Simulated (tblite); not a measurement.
Species: C₆H₆FO₂ (doublet state).
Numbering: `[CH3:1][C@@H:2]1[C:3](=[O:4])[CH:5][C:6](=[O:7])[C@H:8]1[F:9]` (hydrogens: H10, H11, H12 on C1; H13 on C2; H14 on C5; H15 on C8)

A start from a force field or distance geometry was refined with tblite 0.8.0, GFN2-xTB geometry optimisation, gas phase. Values at the start:

```
coordinate    start
     C1–C2  1.504 Å
    C1–H10  1.096 Å
     C2–C3  1.493 Å
     C2–C8  1.517 Å
    C2–H13  1.085 Å
     C3=O4  1.217 Å
     C3–C5  1.520 Å
     C5–C6  1.510 Å
    C5–H14  1.135 Å
     C6=O7  1.221 Å
     C6–C8  1.512 Å
     C8–F9  1.376 Å
    C8–H15  1.106 Å
  C1–C2–C3   113.1°
  C2–C3–O4   130.1°
  C2–C3–C5   103.0°
  C2–C8–C6    99.5°
  C3–C2–C8    98.1°
  C3–C5–C6   104.1°
  C6–C8–F9   112.1°
  O7–C6–C8   128.2°
```

How do these coordinates change at the GFN2-xTB level?

| coordinate | GFN2-xTB (Å or °) | change |
| --- | --- | --- |
| C3–C5 | 1.415 | -0.105 |
| C5–C6 | 1.407 | -0.103 |
| C5–H14 | 1.076 | -0.059 |
| C2–C3 | 1.551 | +0.058 |
| C6–C8 | 1.569 | +0.057 |
| C1–C2 | 1.524 | +0.020 |
| C6=O7 | 1.211 | -0.010 |
| C8–H15 | 1.096 | -0.010 |
| C2–H13 | 1.094 | +0.009 |
| C1–H10 | 1.088 | -0.008 |
| C8–F9 | 1.369 | -0.007 |
| C3=O4 | 1.211 | -0.006 |
| C2–C8 | 1.512 | -0.005 |
| C3–C5–C6 | 113.0 | +8.9 |
| C3–C2–C8 | 105.3 | +7.2 |
| C2–C8–C6 | 105.8 | +6.3 |
| C2–C3–O4 | 124.0 | -6.1 |
| C2–C3–C5 | 108.3 | +5.3 |
| O7–C6–C8 | 123.5 | -4.7 |
| C1–C2–C3 | 109.6 | -3.5 |
| C6–C8–F9 | 108.8 | -3.3 |

The energy falls by 131.0 kJ/mol over 102 L-BFGS steps, the largest force on an atom goes from 3.52 to 0.006 eV/Å, and the atoms move by 0.908 Å rms after alignment. The bond that changes most is C3–C5 (ends: carbon bonded to 2 C and O; carbon bonded to 2 C and H), which shortens by 0.105 Å. Bonds longer at the end by more than 0.005 Å: 4 of 15; shorter: 10. Among the dihedrals that turn most is C2–C3–C5–H14, from -86° to 178°. Rotational constants go from 2424, 1604, 1025 to 2348, 1498, 1098 MHz.

On one thread, Arm Neoverse V2 (aarch64), shared host with 96 logical CPUs at a one-minute load of 66, this took 0.56 s.

Its GFN2-xTB frequencies are all real (lowest 34 cm⁻¹). 3 starts were optimised and ended at 0.00, 0.01 and 0.03 kcal/mol (GFN2-xTB); the lowest of these is shown.

The numbers are calculated, not measured.
